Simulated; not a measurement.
Reactions of C2H7ClO2SZr, SMILES `C[O][Zr]([OH])([Cl])[S]C`.

Program: an electronic-structure code. Geometries: PBE0-D4/def2-TZVP. ΔE: electronic, gas phase. CCSD(T)/CBS adds triple-zeta CCSD(T) − MP2 to the extrapolated MP2 energy (def2 sets, frozen cores). This one scheme is used for every species. DFT in def2-TZVPP. B3LYP here is the variant with VWN-RPA as its local correlation; programs differ in this. def2 core potentials past Kr. For Zr outer-core shells are correlated without core-valence functions, which leaves a few kJ/mol of doubt a bond. One conformer a species, not always the lowest. Close contacts that the SMILES don't draw, and that count in the energies: H···Zr 2.73 Å in `C[O][Zr]([OH])([Cl])[S]C`; H···Zr 2.60 Å in `CC[N](CC)[Zr]([OH])([Cl])[O]C`.

```tsv
reaction	B3LYP-D4 (kJ/mol)	r2SCAN-D4 (kJ/mol)	ωB97X-V (kJ/mol)	CCSD(T)/CBS(def2) (kJ/mol)
`C[O][Zr]([OH])([Cl])[S]C` + `CCNCC` → `CC[N](CC)[Zr]([OH])([Cl])[O]C` + CH₃SH	17	23	18	17
`C[O][Zr]([OH])([Cl])[S]C` + CH₄ → `C[O][Zr]([CH3])([OH])[Cl]` + CH₃SH	142	146	137	141
`C[O][Zr]([OH])([Cl])[S]C` + `CCO` → `CC[O][Zr]([OH])([Cl])[O]C` + CH₃SH	-53	-45	-55	-47
`C[O][Zr]([OH])([Cl])[S]C` + `c1ccccc1` → `C[O][Zr]([OH])([Cl])[c]1ccccc1` + CH₃SH	128	136	129	129
`C[O][Zr]([OH])([Cl])[S]C` + `CCOCN` → `CC[O][Zr]([OH])([Cl])[O]C` + `CSCN`	-63	-56	-61	-60
```

Largest T1 diagnostic: 0.016, for `C[O][Zr]([OH])([Cl])[S]C`.

Wall-clock times of runs on species here: PBE0-D4/def2-TZVP vibrational analysis (6 runs), 1.7 s to 4 min each. They ran on 2 to 4 threads of various Arm Neoverse and Intel Xeon processors (where recorded), plus one NVIDIA H100 GPU for one of the runs. Some shared hosts and GPUs; development build.
